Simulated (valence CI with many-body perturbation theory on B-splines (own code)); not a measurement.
E1 transitions of Md⁸⁷⁺

Calculated by valence CI with perturbative core correlation (CI+MBPT): four valence electrons over a frozen Dirac-Fock core [Ne], radial functions for each j: 11 s, 11 p, 10 d, 8 f, 5 g, 2 h, with the one-electron correlation potential Σ1 (screened to all orders), the two-electron term Σ2, the three-electron term Σ3, Breit, model QED; selected single and double excitations, second order for the rest, scaled by the run's own slope (own B-spline code, finite nucleus).

The last digits are not significant, and no measured levels were compared; by estimate large intervals hold to a few tenths of a per cent, small ones and those within an open d or f shell to about a per cent. Among the levels kept, up to 630 cm⁻¹ of a level comes from second order outside the variational space, and about a tenth of that is noise between levels of different J, which matters for small intervals.

Lines 51 to 100 of 520 in falling wavelength, among levels below 50783 × 10³ cm⁻¹, chosen from the strongest by gf and those to the six lowest levels. Wavelengths and rates use the calculated energies. Electric multipoles are in the length gauge, E1 and E2 with the static RPA response of the core. Weak lines are less certain than strong ones. Lines between different terms over intervals too small for the method are left out, as are lines whose strength nearly cancels. Where a level lies close to another of its J and parity, the split of strength between their lines is uncertain. The highest levels of a list are the least certain.

Levels are named by their leading jj configuration (3d3/2^4 stands for four electrons in 3d with j = 3/2), which in mixed levels can hold well under half, so a name can repeat and another be missing. Letters in brackets count levels of one name in rising energy.

```
λ vac (Å)                           Upper                           Lower   A (s⁻¹)  S (a.u.) with core polarisation  S without
    37.73           (3p1/2^2 3d5/2^2) J=4          (3s 3p1/2 3d5/2^2) J=5  1.50e+11                         3.57e-02   3.61e-02
    37.59       (3p1/2^2 3d3/2 3d5/2) J=4      (3s 3p1/2 3d3/2 3d5/2) J=5  1.51e+11                         3.56e-02   3.60e-02
    37.13       (3p1/2^2 3p3/2 3d3/2) J=1           (3p1/2^2 3p3/2^2) J=2  1.55e+11                         1.18e-02   1.19e-02
    37.11       (3p1/2^2 3d3/2 3d5/2) J=3  (3s 3p1/2 3d3/2 3d5/2) J=4 [a]  1.47e+11                         2.59e-02   2.62e-02
    37.08          (3s 3p1/2^2 3d3/2) J=1          (3s 3p1/2^2 3p3/2) J=2  1.63e+10                         1.23e-03   1.24e-03
    36.65  (3s 3p1/2 3d3/2 3d5/2) J=4 [b]  (3s 3p1/2 3p3/2 3d5/2) J=4 [b]  4.64e+10                         1.01e-02   1.03e-02
    36.43  (3s 3p1/2 3d3/2 3d5/2) J=4 [a]      (3s 3p1/2 3p3/2 3d5/2) J=5  7.72e+10                         1.66e-02   1.68e-02
    35.80          (3s 3p1/2^2 3d3/2) J=2          (3s 3p1/2^2 3p3/2) J=2  1.58e+10                         1.79e-03   1.80e-03
    35.16       (3p1/2^2 3p3/2 3d3/2) J=3      (3s 3p1/2 3p3/2 3d3/2) J=4  6.69e+10                         1.01e-02   1.02e-02
    34.39       (3p1/2^2 3p3/2 3d5/2) J=4  (3s 3p1/2 3p3/2 3d5/2) J=4 [a]  6.27e+10                         1.13e-02   1.15e-02
    31.45          (3s^2 3p1/2 3d3/2) J=1          (3s^2 3p1/2 3p3/2) J=2  2.62e+10                         1.21e-03   1.22e-03
    30.50          (3s^2 3p1/2 3d3/2) J=1          (3s^2 3p1/2 3p3/2) J=1  2.01e+09                         8.44e-05   8.47e-05
    20.48      (3s 3p1/2 3d5/2^2) J=3 [b]          (3s^2 3d3/2 3d5/2) J=2  1.90e+11                         5.64e-03   5.69e-03
    20.33           (3p1/2^2 3d5/2^2) J=4  (3s 3p1/2 3d3/2 3d5/2) J=3 [d]  1.57e+11                         5.86e-03   5.91e-03
    20.14      (3s 3p1/2 3d5/2^2) J=4 [b]          (3s^2 3d3/2 3d5/2) J=3  3.73e+11                         1.35e-02   1.37e-02
    19.76  (3s 3p1/2 3d3/2 3d5/2) J=3 [d]              (3s^2 3d3/2^2) J=2  4.43e+11                         1.18e-02   1.19e-02
    19.47           (3p1/2^2 3d5/2^2) J=4  (3s 3p1/2 3d3/2 3d5/2) J=3 [c]  2.50e+11                         8.18e-03   8.25e-03
    18.99      (3s 3p1/2 3d5/2^2) J=3 [b]  (3s 3p1/2 3p3/2 3d5/2) J=2 [d]  9.93e+11                         2.35e-02   2.37e-02
    18.79          (3s 3p1/2^2 3d5/2) J=3          (3s^2 3p1/2 3d3/2) J=2  2.78e+10                         6.38e-04   6.43e-04
    18.72  (3s 3p1/2 3d3/2 3d5/2) J=4 [b]  (3s 3p1/2 3p3/2 3d3/2) J=3 [c]  6.38e+11                         1.86e-02   1.87e-02
    18.67      (3s 3p1/2 3d5/2^2) J=4 [a]  (3s 3p1/2 3p3/2 3d5/2) J=3 [b]  2.30e+11                         6.65e-03   6.70e-03
    18.65      (3s 3p1/2 3d5/2^2) J=3 [a]  (3s 3p1/2 3p3/2 3d5/2) J=2 [c]  3.37e+11                         7.56e-03   7.62e-03
    18.63          (3s 3p1/2 3d5/2^2) J=5  (3s 3p1/2 3p3/2 3d5/2) J=4 [c]  8.05e+11                         2.83e-02   2.85e-02
    18.60      (3s 3p1/2 3d5/2^2) J=4 [b]  (3s 3p1/2 3p3/2 3d5/2) J=3 [d]  1.14e+12                         3.25e-02   3.28e-02
    18.51      (3s 3p1/2 3d5/2^2) J=3 [b]  (3s 3p1/2 3p3/2 3d5/2) J=3 [d]  5.28e+11                         1.16e-02   1.17e-02
    18.50              (3s^2 3d5/2^2) J=2          (3s^2 3p3/2 3d5/2) J=1  8.73e+11                         1.37e-02   1.38e-02
    18.48      (3s 3p3/2^2 3d5/2) J=1 [a]                (3s 3p3/2^3) J=2  9.40e+11                         8.79e-03   8.87e-03
    18.47  (3s 3p1/2 3p3/2 3d5/2) J=2 [b]      (3s 3p1/2 3p3/2^2) J=2 [b]  4.43e+11                         6.88e-03   6.94e-03
    18.46              (3s^2 3d5/2^2) J=4          (3s^2 3p3/2 3d5/2) J=3  2.33e+12                         6.50e-02   6.56e-02
    18.46      (3s 3p1/2 3d5/2^2) J=3 [b]  (3s 3p1/2 3p3/2 3d5/2) J=2 [c]  7.72e+11                         1.68e-02   1.69e-02
    18.44      (3s 3p3/2^2 3d5/2) J=3 [a]                (3s 3p3/2^3) J=2  5.19e+11                         1.12e-02   1.13e-02
    18.41  (3s 3p1/2 3d3/2 3d5/2) J=4 [b]  (3s 3p1/2 3p3/2 3d3/2) J=3 [b]  4.58e+11                         1.27e-02   1.28e-02
    18.39  (3s 3p1/2 3d3/2 3d5/2) J=1 [b]  (3s 3p1/2 3p3/2 3d3/2) J=1 [c]  7.37e+11                         6.79e-03   6.85e-03
    18.39           (3p1/2^2 3d5/2^2) J=2       (3p1/2^2 3p3/2 3d5/2) J=1  4.09e+11                         6.28e-03   6.33e-03
    18.32      (3s 3p1/2 3d5/2^2) J=2 [b]  (3s 3p1/2 3p3/2 3d5/2) J=1 [c]  4.50e+11                         6.82e-03   6.88e-03
    18.30           (3p1/2^2 3d5/2^2) J=4       (3p1/2^2 3p3/2 3d5/2) J=3  1.19e+12                         3.23e-02   3.26e-02
    18.28  (3s 3p1/2 3d3/2 3d5/2) J=2 [d]  (3s 3p1/2 3p3/2 3d3/2) J=1 [d]  7.36e+11                         1.11e-02   1.12e-02
    18.28      (3s 3p1/2 3d5/2^2) J=1 [a]  (3s 3p1/2 3p3/2 3d5/2) J=1 [c]  6.46e+11                         5.84e-03   5.89e-03
    18.27       (3p1/2^2 3d3/2 3d5/2) J=4       (3p1/2^2 3p3/2 3d3/2) J=3  8.35e+11                         2.26e-02   2.28e-02
    18.25  (3s 3p1/2 3p3/2 3d5/2) J=3 [c]      (3s 3p1/2 3p3/2^2) J=2 [b]  2.94e+11                         6.19e-03   6.24e-03
    18.25      (3s 3p1/2 3d5/2^2) J=4 [a]  (3s 3p1/2 3p3/2 3d5/2) J=3 [a]  1.77e+12                         4.78e-02   4.83e-02
    18.24          (3s^2 3d3/2 3d5/2) J=3          (3s^2 3p3/2 3d3/2) J=2  1.48e+12                         3.10e-02   3.13e-02
    18.24          (3s^2 3p3/2 3d5/2) J=2              (3s^2 3p3/2^2) J=2  1.06e+12                         1.59e-02   1.61e-02
    18.20       (3p1/2^2 3d3/2 3d5/2) J=3       (3p1/2^2 3p3/2 3d3/2) J=2  5.57e+11                         1.16e-02   1.17e-02
    18.20      (3s 3p1/2 3p3/2 3d5/2) J=0      (3s 3p1/2 3p3/2^2) J=1 [b]  1.67e+12                         4.95e-03   5.00e-03
    18.18      (3s 3p1/2 3d5/2^2) J=2 [a]  (3s 3p1/2 3p3/2 3d5/2) J=1 [a]  4.57e+11                         6.79e-03   6.84e-03
    18.18          (3s 3p1/2^2 3d5/2) J=2          (3s^2 3p1/2 3d3/2) J=2  1.13e+09                         1.68e-05   1.69e-05
    18.17          (3s 3p1/2 3d5/2^2) J=5  (3s 3p1/2 3p3/2 3d5/2) J=4 [b]  1.06e+12                         3.45e-02   3.48e-02
    18.17  (3s 3p1/2 3d3/2 3d5/2) J=3 [a]  (3s 3p1/2 3p3/2 3d3/2) J=3 [a]  2.47e+11                         5.12e-03   5.16e-03
    18.16  (3s 3p1/2 3d3/2 3d5/2) J=3 [b]  (3s 3p1/2 3p3/2 3d3/2) J=2 [b]  6.36e+11                         1.32e-02   1.33e-02
```

Cost: the calculation behind this took 2.1 min (wall time) on one thread of Arm Neoverse V1. The host was shared with other jobs, which can slow a run.
